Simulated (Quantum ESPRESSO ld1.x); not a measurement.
All-electron atom: Kr III in [Ar] 3d10 4s2 4p4.

Method: Dirac Kohn-Sham, LDA (Slater exchange, VWN5 correlation), spin-unpolarised, spherical densities, point nucleus; open shells are shared between the two j in proportion to 2j + 1; speed of light set to 116.481 atomic units (0.85 times the physical value, a model run); computed with ld1.x of Quantum ESPRESSO 7.5.

Energy parts (eV):
total: -76205.1
kinetic: 79101.0
electron-nucleus: -184201.4
Hartree: 31422.6
exchange-correlation: -2527.3

Orbitals (lengths in bohr, moments of r in powers of bohr; r(max) is where P^2 peaks):
| orbital | occ. | eigenvalue (eV) | r(max) | <r> |
|---|---|---|---|---|
| 1s1/2 | 2 | -14258.7 | 0.02673 | 0.04115 |
| 2s1/2 | 2 | -1909.87 | 0.1531 | 0.1817 |
| 2p1/2 | 2 | -1729.29 | 0.1196 | 0.1557 |
| 2p3/2 | 4 | -1653.72 | 0.1242 | 0.1612 |
| 3s1/2 | 2 | -292.335 | 0.4638 | 0.5266 |
| 3p1/2 | 2 | -228.713 | 0.4535 | 0.5292 |
| 3p3/2 | 4 | -217.525 | 0.4658 | 0.5439 |
| 3d3/2 | 4 | -107.425 | 0.4079 | 0.5526 |
| 3d5/2 | 6 | -105.621 | 0.4117 | 0.5581 |
| 4s1/2 | 2 | -46.7008 | 1.301 | 1.488 |
| 4p1/2 | 1.33333 | -31.9540 | 1.450 | 1.703 |
| 4p3/2 | 2.66667 | -30.7974 | 1.489 | 1.747 |

The highest occupied level is 4p3/2 at -30.797 eV. The density falls to 0.001 e/bohr^3 at r = 3.47 bohr.

The calculation behind this took 0.74 s of wall time on one thread (processor not recorded).
